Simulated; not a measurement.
Reactions of C4H8S, SMILES `CCC=CS`.

Gas-phase electronic energies from the program, PBE0-D4/def2-TZVP geometries. CBS: MP2 limit from def2 TZ/QZ plus the TZ coupled-cluster correction, frozen cores. This one scheme is used for every species, atoms too. For atomizations the MP2-based limit and the directly extrapolated one differ by several kJ/mol either way, and by 10 to 25 for some Ge, Se and Sn compounds, so smaller differences from it don't rank the levels. Double bonds are as drawn, so ΔE can hold a change between cis and trans. DFT in def2-TZVPP. No spin–orbit coupling; open shells (•) take unrestricted orbitals. Spin–orbit coupling would lower the free atoms: a little for C, S. Bonds to Br are less sure, by a few kJ/mol each and by 10 to 20 or more in all where they break to atoms, as the def2 sets lack core-valence functions. Scalar relativity is left out up to krypton. Each species was taken in one conformer, which may not be the lowest.

```
                                                    reaction  r2SCAN-D4 (kJ/mol)  MP2/CBS(def2) (kJ/mol)  PBE-D4 (kJ/mol)  CCSD(T)/CBS(def2) (kJ/mol)
                        `CC/C=C/S` + HBr → `CC/C=C\Br` + H₂S                  10                       6               10                           6
`CC/C=C/S` + `[NH2][AlH][Cl]` → `C[NH][AlH][Cl]` + `C/C=C/S`                  40                      46               37                          43
                               `CC/C=C/S` → 4 C• + 8 H• + S•                5101                    5136             5200                        5077
                  `CC/C=C/S` → `[CH2]` (triplet) + `C/C=C/S`                 411                     449              440                         436
                `CC/C=C/S` + `CC[SiH]` → `CC[Si]CC` + `C=CS`                 -22                     -23              -22                         -21
                         `CC/C=C/S` + `SS` → `CCSS` + `C=CS`                  -2                      -2               -3                           0
                           `CC/C=C/S` + H₂ → `C/C=C/S` + CH₄                 -71                     -64              -68                         -67
   `CC/C=C/S` + `C=C(N)[SiH3]` → `C=C([SiH3])NC` + `C/C=C/S`                  28                      33               26                          32
                         `CC/C=C/S` + NH₃ → `CC/C=C/N` + H₂S                   7                      16                8                          12
                                     `CC/C=C/S` → `C=C(S)CC`                  -4                      -9               -3                          -6
```

Largest T1 diagnostic: 0.012, for `C=C(N)[SiH3]`.

Wall-clock times of runs on species here (2 to 15 atoms): PBE-D4/def2-TZVPP single point (20 runs), 0.1 to 5.5 s each; PBE0-D4/def2-TZVPP single point (20 runs), 0.05 to 6.5 s each; r2SCAN-D4/def2-TZVPP single point (20 runs), 0.2 to 12 s each; PBE0-D4/def2-TZVP relaxation (20 runs), 0.15 to 74 s each; PBE0-D4/def2-TZVP vibrational analysis (18 runs), 0.15 s to 4.3 min each; CCSD(T)/def2-TZVPP single point (20 runs), 0.1 s to 18 min each. They ran on 2 to 4 threads of various AMD EPYC, Arm Neoverse and Intel Xeon processors (where recorded). Some hosts were shared, so the times are rough. The program was a development build.
